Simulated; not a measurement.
`F[CH]1[CH2][Al]1[SiH3]` + `CO[AsH2]` → `CO[AsH][SiH3]` + `F[CH]1[CH2][AlH]1`  (cleavage of the Si–Al bond)

Calculated with an electronic-structure code (gas phase, PBE0-D4/def2-TZVP geometries, no zero-point term in ΔE). CCSD(T)/CBS adds triple-zeta CCSD(T) − MP2 to the extrapolated MP2 energy (def2 sets, frozen cores). DFT in def2-TZVPP. B3LYP here is the variant with VWN-RPA as its local correlation; programs differ in this. For As outer-core shells are correlated without core-valence functions, which leaves a few kJ/mol of doubt a bond. Scalar relativity is left out up to krypton. One conformer a species, not always the lowest.

`F[CH]1[CH2][Al]1[SiH3]`:

Z-matrix (Å, degrees):
```
C
C 1 1.531
Al 1 1.933 2 66.4
F 1 1.384 2 116.7 3 -125.8
H 1 1.093 2 111.4 3 108.7
H 2 1.087 1 119.6 3 -134.7
H 2 1.099 1 110.8 3 95.4
Si 3 2.439 1 161.6 2 -170.4
H 8 1.486 3 111.9 1 15.3
H 8 1.488 3 110.4 1 136.8
H 8 1.489 3 108.5 1 -104.4
```

`CO[AsH2]`:

```xyz
8

C     0.060   -0.672   -0.746
O    -0.992    0.165   -0.332
As   -0.709    1.242    1.063
H     0.362   -1.364    0.050
H     0.940   -0.092   -1.050
H    -0.294   -1.252   -1.602
H     0.672    1.765    0.635
H    -0.038    0.208    1.982
```

`CO[AsH][SiH3]`:

```xyz
11

C     1.123   -1.785    0.650
O     0.373   -0.593    0.604
As   -0.477   -0.288   -0.963
Si   -1.286    1.826   -0.253
H     1.446   -1.928    1.683
H     2.015   -1.729    0.012
H     0.533   -2.659    0.344
H     0.694    0.379   -1.707
H    -2.394    1.619    0.712
H    -0.214    2.638    0.375
H    -1.813    2.523   -1.458
```

`F[CH]1[CH2][AlH]1`:

Cartesian coordinates in Å:
```
F 0.733 0.802 -1.715
C 0.515 0.611 -0.363
C 0.224 -0.833 0.091
Al -1.092 0.429 0.676
H 1.365 1.027 0.187
H -0.306 -1.381 -0.701
H 1.034 -1.443 0.485
H -2.474 0.789 1.342
```

Is it downhill or uphill in electronic energy at CCSD(T)/CBS, and by how much? (An estimate is asked.)

Computed: Nearly level: ΔE = +1.3 kJ/mol.

What do these levels give: B3LYP-D4, ωB97M-V, PBE, B3LYP, CCSD/def2-TZVPP, SCS-MP2/def2-QZVPP? (Best estimate.)

Computed: B3LYP-D4 0.7, ωB97M-V -1.8, PBE 11.0, B3LYP 4.8, CCSD/def2-TZVPP 5.1, SCS-MP2/def2-QZVPP -2.8 kJ/mol.

Largest T1 diagnostic among the species: 0.014.

The D4 term adds −4.1 kJ/mol with B3LYP and −2.1 kJ/mol with PBE0; it sums over pairs of atoms, weighted by their polarisabilities, and B3LYP, whose exchange is more repulsive, gets the larger term.

Wall-clock times of runs on species here (8 to 11 atoms): PBE0-D4/def2-TZVPP single point (4 runs), 2.4 to 8 s each on 2 to 4 threads; B3LYP-D4/def2-TZVPP single point (4 runs), 3 to 11 s each on 2 to 4 threads; wB97M-V/def2-TZVPP single point (4 runs), 8 to 27 s each on 2 to 4 threads; MP2/def2-QZVPP single point (4 runs), 5.5 to 24 s each on 2 to 4 threads, plus one NVIDIA H100 GPU for one of the runs; CCSD(T)/def2-TZVPP single point (4 runs), 6 s to 2.8 min each on 2 to 4 threads, plus one NVIDIA H100 GPU for one of the runs; PBE0-D4/def2-TZVP vibrational analysis (3 runs), 78 s to 13 min each on 2 threads. They ran on AMD EPYC 7B13 or Arm Neoverse V1 (where recorded). Some hosts and some GPUs were shared, so the times are rough. The program was a development build.
